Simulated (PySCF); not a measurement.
Job file and geometry (Å, from PBE0-D3(BJ)/def2-SVP) of an NMR shielding run on SMILES [PH3]->[Pd+]1234([I])<-[cH]5[cH]->1[cH]->2[cH-]->3[cH]->45, C₅H₈IPPd, GIAO PBE0/pcSseg-1 I:def2-TZVP Pd:def2-TZVP NMR shielding, core potentials past Kr, else non-relativistic, gas phase in PySCF 2.14.0, density-fitted response routines; density fitting, a coarse starting grid and PySCF grid level 2 are the driver's defaults:

```
$ OMP_NUM_THREADS=1 python probes_run.py task.json out

{"job": {"kind": "nmr", "xc": "PBE0", "basis": {"default": "pcSseg-1", "I": "def2-TZVP", "Pd": "def2-TZVP"}}, "charge": 0, "multiplicity": 1}
Pd     0.248762    -0.092476    -0.615015
C     -0.717883    -0.290199     1.398630
C     -0.232559     1.084099     1.415478
C      1.147932     1.038867     1.299621
C      1.541321    -0.362386     1.229337
C      0.399004    -1.169046     1.432338
H     -1.761725    -0.584858     1.511510
H     -0.855575     1.976256     1.458030
H      1.824717     1.887806     1.218130
H      2.567767    -0.716205     1.137539
H      0.370211    -2.255431     1.485724
I      2.015346    -0.105506    -2.551926
P     -1.296036    -0.105914    -2.216910
H     -1.306869     0.961146    -3.148162
H     -2.676444    -0.103619    -1.868289
H     -1.302297    -1.196465    -3.119624
```

Problem. What does the program print?

Solution. 
```
coarse grid: 68288 points
cycle   1  E = -956.1676479487  dE = -4.537e+01  |g| = 5.265e+00  |ddm| = 2.049e+01
cycle   2  E = -910.0717353486  dE =  4.610e+01  |g| = 9.955e+00  |ddm| = 5.371e+01
cycle   3  E = -953.3264814779  dE = -4.325e+01  |g| = 4.719e+00  |ddm| = 5.348e+01
cycle   4  E = -960.9750576547  dE = -7.649e+00  |g| = 1.846e+00  |ddm| = 8.493e+00
cycle   5  E = -959.4759020437  dE =  1.499e+00  |g| = 3.644e+00  |ddm| = 5.012e+00
cycle   6  E = -961.8738736653  dE = -2.398e+00  |g| = 5.132e-01  |ddm| = 3.728e+00
cycle   7  E = -961.9148963457  dE = -4.102e-02  |g| = 4.799e-01  |ddm| = 1.154e+00
cycle   8  E = -961.9589260808  dE = -4.403e-02  |g| = 1.368e-01  |ddm| = 4.172e-01
cycle   9  E = -961.9618875434  dE = -2.961e-03  |g| = 6.248e-02  |ddm| = 1.093e-01
cycle  10  E = -961.9625816281  dE = -6.941e-04  |g| = 2.457e-02  |ddm| = 7.467e-02
cycle  11  E = -961.9627079835  dE = -1.264e-04  |g| = 1.262e-02  |ddm| = 3.759e-02
cycle  12  E = -961.9627401311  dE = -3.215e-05  |g| = 3.379e-03  |ddm| = 1.431e-02
cycle  13  E = -961.9627430355  dE = -2.904e-06  |g| = 6.098e-04  |ddm| = 3.961e-03
final grid: 139392 points
cycle  14  E = -961.9629024609  dE = -5.341e-07  |g| = 1.214e-03  |ddm| = 3.091e-03
cycle  15  E = -961.9629011670  dE =  1.294e-06  |g| = 2.888e-03  |ddm| = 3.463e-03
cycle  16  E = -961.9629027126  dE = -1.546e-06  |g| = 5.286e-04  |ddm| = 2.369e-03
cycle  17  E = -961.9629027667  dE = -5.414e-08  |g| = 6.416e-05  |ddm| = 4.927e-04
cycle  18  E = -961.9629027677  dE = -9.634e-10  |g| = 2.874e-05  |ddm| = 9.829e-05
converged SCF energy = -961.9629027677

GIAO shielding tensors (ppm)
atom      isotropic    diamagn.    paramagn.     s11        s22        s33       span
  0 Pd         nan         nan         nan        nan        nan        nan        nan
  1 C       89.096     250.357    -161.261     30.817     78.391    158.079    127.261
  2 C       78.494     250.995    -172.501      5.023     65.199    165.259    160.236
  3 C       74.699     253.942    -179.243      1.972     55.152    166.974    165.003
  4 C       81.404     254.925    -173.521     21.200     63.376    159.636    138.436
  5 C       80.142     252.344    -172.202     -1.117     75.155    166.387    167.504
  6 H       25.938      31.426      -5.487     21.531     23.695     32.589     11.059
  7 H       25.598      30.781      -5.183     21.849     23.954     30.990      9.140
  8 H       25.543      31.254      -5.712     21.689     24.515     30.424      8.735
  9 H       25.575      32.061      -6.486     20.825     24.787     31.112     10.286
 10 H       25.153      31.279      -6.126     21.521     23.497     30.441      8.921
 11 I          nan         nan         nan        nan        nan        nan        nan
 12 P      457.771     966.712    -508.941    408.099    419.525    545.688    137.588
 13 H       27.037      27.268      -0.231     20.778     23.846     36.485     15.707
 14 H       26.924      27.919      -0.995     20.004     23.199     37.571     17.568
 15 H       27.048      27.215      -0.167     20.681     23.786     36.677     15.996
```

Problem. Turn these shieldings into chemical shifts. δ = σ(ref) − σ, references computed at the same level: TMS for $^{13}$C (σ = 184.41 ppm) and $^{1}$H (σ = 31.27 ppm); $^{31}$P (σ = 310.13 ppm) against H3PO4.

Solution. Averaging equivalent atoms: C 1/2/3/4/5: 103.6; H 6/7/8/9/10: 5.71; H 13/14/15: 4.26; P 12: -147.6 ppm. No reference was computed at this level for Pd, I. Experimental scales use liquid or dissolved standards, which lie at an offset from isolated H3PO4.

I, Pd is described by an effective core potential, so it has no shielding of its own here; spin–orbit effects on the atoms bonded to it, which can be large, are absent, and the values of these neighbours are rough.

Size and cost of the density-fitted run: 239 basis functions, 2.5 min wall time on 1 thread of an Intel Xeon, shared host; peak memory 1.4 GiB.
